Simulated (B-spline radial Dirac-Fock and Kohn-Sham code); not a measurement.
# Cross section and asymmetry of the 4f5/2 subshell of At⁷⁺

System: astatine as At⁷⁺ in the configuration [Xe] 4f14 5d10. The computed 4f5/2 threshold is 302.9 eV; without correlation, outer thresholds are uncertain by 1 to 2 eV.

The run's input, task.json:

```json
{"items": [{
  "Z": 85,
  "q": 7,
  "cfg": [[1, 0, 2], [2, 0, 2], [2, 1, 6], [3, 0, 2], [3, 1, 6], [3, 2, 10], [4, 0, 2], [4, 1, 6], [4, 2, 10], [4, 3, 14], [5, 0, 2], [5, 1, 6], [5, 2, 10]],
  "A": 210,
  "rrms": 5.5391,
  "do": ["binding", "quiet", "photo", "scan"],
  "hv": [60, 80, 192.0, 300, 600, 2000, 2980.0, 2984.4, 3860.0, 5910.0, 9251.7, 16800.0, 23100.0, 32200.0, 38800.0, 59318.2]
}]}
```

Run with: `python xray_run.py task.json out`

The computed values come from a radial atomic solver: Dirac-Hartree-Slater photoionisation with all multipoles and Dirac-Fock thresholds. Interchannel coupling and autoionising resonances are not included, so magnitudes near threshold are approximate.

Q: How do σ and β run from threshold to 400 eV kinetic energy?

A: The cross section shows no minimum in this range. Its largest value, 1.91 Mb, lies 131 eV above threshold, delayed by the centrifugal barrier of the l+1 channel. β ranges from 0.31 (at 130.9 eV) to 1.44.

| kinetic energy (eV) | σ (Mb) | β |
| --- | --- | --- |
| 1.5 | 0.896 | 1.44 |
| 2.3 | 0.913 | 1.41 |
| 3.7 | 0.939 | 1.36 |
| 5.7 | 0.979 | 1.29 |
| 9.0 | 1.04 | 1.19 |
| 14.0 | 1.13 | 1.05 |
| 21.9 | 1.26 | 0.87 |
| 34.2 | 1.44 | 0.67 |
| 53.5 | 1.63 | 0.48 |
| 83.7 | 1.81 | 0.35 |
| 130.9 | 1.91 | 0.31 |
| 204.6 | 1.77 | 0.38 |
| 319.9 | 1.35 | 0.53 |
